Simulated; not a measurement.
Calculated with an electronic-structure code (gas phase, PBE0-D4/def2-TZVP geometries, no zero-point term in ΔE). CCSD(T)/CBS adds triple-zeta CCSD(T) − MP2 to the extrapolated MP2 energy (def2 sets, frozen cores). For Se outer-core shells are correlated without core-valence functions, which leaves a few kJ/mol of doubt a bond. Scalar relativity is left out up to krypton. One conformer a species, not always the lowest.

`[SiH3]/C=C1\C[Se]1` + `OC(F)(F)F` → `FC(F)(F)O[SiH3]` + `C=C1C[Se]1`  (ligand exchange at the Si–C bond)

`[SiH3]/C=C1\C[Se]1`:

Z-matrix (Å, degrees):
```
Si
C 1 1.856
H 1 1.488 2 110.9
H 1 1.488 2 110.9 3 119.6
H 1 1.486 2 108.9 3 -120.2
C 2 1.322 1 121.1 3 119.9
H 2 1.086 1 120.4 3 -60.1
Se 6 1.889 2 143.2 1 180.0
C 6 1.444 2 145.0 1 0.0
H 9 1.085 6 118.9 2 75.1
H 9 1.085 6 118.9 2 -75.2
```

`OC(F)(F)F`:

Cartesian coordinates in Å:
```
O -1.048 -0.024 0.301
C 0.251 0.163 0.028
F 1.013 -0.848 0.467
F 0.648 1.275 0.617
F 0.482 0.270 -1.288
H -1.346 -0.835 -0.125
```

`FC(F)(F)O[SiH3]`:

Z-matrix (Å, degrees):
```
C
F 1 1.345
F 1 1.326 2 107.9
F 1 1.338 2 106.8 3 115.7
O 1 1.328 2 112.1 3 -121.4
Si 5 1.679 1 126.7 2 -39.5
H 6 1.480 5 109.6 1 75.2
H 6 1.481 5 109.5 1 -46.4
H 6 1.476 5 103.9 1 -165.8
```

`C=C1C[Se]1`:

Z-matrix (Å, degrees):
```
C
C 1 1.443
Se 1 1.989 2 64.4
H 1 1.085 2 119.0 3 104.6
H 1 1.085 2 119.0 3 -104.6
C 2 1.316 1 145.3 3 -180.0
H 6 1.082 2 121.8 1 -180.0
H 6 1.085 2 119.9 1 0.0
```

```csv
species,CCSD(T)/CBS(def2) energy (Eh)
`[SiH3]/C=C1\C[Se]1`,-2807.49265
`OC(F)(F)F`,-413.21409
`FC(F)(F)O[SiH3]`,-703.52608
`C=C1C[Se]1`,-2517.20866
```

Task: Work out ΔE.

Result: ΔE = (-703.52608) + (-2517.20866) − (-2807.49265) − (-413.21409) = -0.02800 Eh = -73.5 kJ/mol.

Largest T1 diagnostic among the species: 0.012.

In def2-TZVPP, CCSD(T) changes the Hartree–Fock value by +19.5 kJ/mol (the triples alone add +3.6 kJ/mol) and MP2 changes it by +21.4 kJ/mol. From PBE to PBE0 (25 % exact exchange), in def2-TZVPP and without D4, ΔE moves by −3.9 kJ/mol. The D4 term adds +3.4 kJ/mol with B3LYP and +2.1 kJ/mol with PBE0; it sums over pairs of atoms, weighted by their polarisabilities, and B3LYP, whose exchange is more repulsive, gets the larger term.

B3LYP here is the variant with VWN-RPA as its local correlation; programs differ in this.

Wall-clock times of runs on species here (6 to 11 atoms): PBE0-D4/def2-TZVPP single point (4 runs), 1.6 to 3.7 s each; PBE0-D4/def2-TZVP relaxation (4 runs), 12 to 48 s each; CCSD(T)/def2-TZVPP single point (4 runs), 26 s to 3.4 min each; PBE0-D4/def2-TZVP vibrational analysis (3 runs), 60 s to 2.6 min each. They ran on 2 to 4 threads of AMD EPYC 9B45 or Arm Neoverse V1 (where recorded). Some hosts were shared, and the program was a development build.
